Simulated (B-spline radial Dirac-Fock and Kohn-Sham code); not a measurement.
## Electron momentum distribution of Cm: Compton profiles

System: neutral curium in the configuration [Rn] 5f8 7s2 (not the ground configuration).

These are calculated numbers from a radial finite-basis atomic code; the model is the impulse approximation on Dirac-Fock densities. pz is in atomic units of momentum; subshell profiles are per electron, for a selection of subshells; open shells are spread over both j values by their weights.

```
  pz  J total  J 3d5/2   J 5d5/2   J 5f7/2   J 7s1/2
   0    13.98   0.0239     0.137     0.173      1.95
 0.1    13.40   0.0239     0.137     0.173      1.67
0.14    12.93   0.0239     0.137     0.173      1.44
0.18    12.40   0.0239     0.137     0.173      1.19
0.25    11.50   0.0239     0.137     0.173     0.766
0.34    10.60   0.0239     0.137     0.173     0.370
0.46    9.905   0.0239     0.137     0.173     0.125
0.62    9.379   0.0239     0.137     0.173    0.0601
0.84    8.675   0.0239     0.136     0.171    0.0561
 1.1    7.765   0.0239     0.136     0.165    0.0354
 1.5    6.633   0.0239     0.132     0.148   0.00995
 2.1    5.574   0.0239     0.118     0.114   0.00323
 2.8    4.571   0.0239    0.0891    0.0746   0.00279
 3.8    3.333   0.0239    0.0448    0.0349  0.000945
 5.2    2.383   0.0238    0.0122   0.00977  0.000346
   7    1.822   0.0236   0.00568   0.00219  0.000250
 9.5    1.249   0.0227   0.00463   0.00153  5.78e-05
  13   0.7436   0.0198   0.00137   0.00112  4.03e-05
  17   0.4562   0.0149  0.000437  0.000501  1.66e-05
  24   0.2249  0.00711  0.000365  9.36e-05  3.99e-06
  32   0.1154  0.00252  0.000172  1.42e-05  3.12e-06
```

J(0) = 13.98. The 7s1/2 subshell gives the largest part, 28 %.

Mean momentum ⟨p⟩ by subshell (a.u.): 1s1/2 121, 2s1/2 43.0, 2p1/2 55.5, 2p3/2 43.5, 3s1/2 21.1, 3p1/2 25.1, 3p3/2 21.5, 3d3/2 25.8, 3d5/2 24.8, 4s1/2 11.3, 4p1/2 12.8, 4p3/2 11.3, 4d3/2 12.7, 4d5/2 12.3, 4f5/2 13.5, 4f7/2 13.3, 5s1/2 5.75, 5p1/2 6.20, 5p3/2 5.49, 5d3/2 5.60, 5d5/2 5.39, 5f5/2 4.17, 5f7/2 4.03, 6s1/2 2.39, 6p1/2 2.41, 6p3/2 1.98, 7s1/2 0.542.
